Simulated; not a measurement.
Polarisabilities and homonuclear dispersion coefficients (atomic units). Method: scalar-relativistic Kohn-Sham, LDA (Slater exchange, VWN5 correlation), spin-polarised, spherical densities, finite nucleus; open shells are filled with parallel spins first (spin-orbit coupling, left out, can overturn this in heavy ions); Fermi nuclear charge, rms radius of each element as measured or else 0.836 A^(1/3) + 0.57 fm; computed with a radial shooting solver on a logarithmic mesh with Libxc functionals. Response by self-consistent Sternheimer equations with the Hartree and adiabatic LDA kernel, the relativistic mass of each level held fixed and spin-orbit coupling left out. For heavy and open-shell atoms this level of theory can miss by tens of per cent. "Uncoupled" leaves out the induced potential. Quadrupole and octupole values are given only where no p, d or f shell is open.

| species | configuration | alpha1 (bohr^3) | alpha1, uncoupled | C6 | recommended alpha1 |
|---|---|---|---|---|---|
| Fm | [Rn] 5f12 7s2 | 109.2 | 194.1 | 1503 | 113 +/- 20 |
| Fm+ | [Rn] 5f12 7s1 | 45.11 | 74.06 | 386.2 | - |
| Fm2+ | [Rn] 5f12 | 9.834 | 24.25 | 70.48 | - |
| Fm3+ | [Rn] 5f11 | 6.891 | 15.16 | 48.49 | - |
| Fm4+ | [Rn] 5f10 | 5.378 | 10.99 | 35.86 | - |
| Fm5+ | [Rn] 5f9 | 4.414 | 8.565 | 27.60 | - |
| Fm6+ | [Rn] 5f8 | 3.733 | 6.969 | 21.84 | - |

Recommended values: Schwerdtfeger and Nagle, table of static dipole polarisabilities (2023 update), measured or computed.

Time and hardware: 7 timed runs behind this took 1.6 to 4.5 s of wall time each (median 1.7 s), on one thread (processor not recorded).
